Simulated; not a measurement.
Problem. These are the eigenvalues of the occupied orbitals of an atom or ion with whole-number occupations (eV). Method: scalar-relativistic Kohn-Sham, LDA (Slater exchange, VWN5 correlation), spin-polarised, spherical densities, finite nucleus; Fermi nuclear charge, rms radius of each element as measured or else 0.836 A^(1/3) + 0.57 fm; computed with a radial shooting solver on a logarithmic mesh with Libxc functionals.

| orbital | eigenvalue |
|---|---|
| 1s | -127078.0 |
| 2s | -30070.25 |
| 2p | -26279.94 |
| 3s | -12289.95 |

Which element is it, and in what charge state? The configuration may be excited. Open shells, if any, are filled with parallel spins first.

Solution. Z = 93, neptunium, charge +81: Np81+ in [Ne] 3s2. The list shows which subshells hold electrons but not how many an open one holds; the 1s level, -4670 hartree, gives Z - s = 96.6 by -(Z - s)^2/2, which with screening and relativity narrows Z to a few neighbours, and the depths of the outer levels then fix element, charge and occupations together.

Timing: the calculation behind this needed 0.1 s of wall time on one thread (processor not recorded).
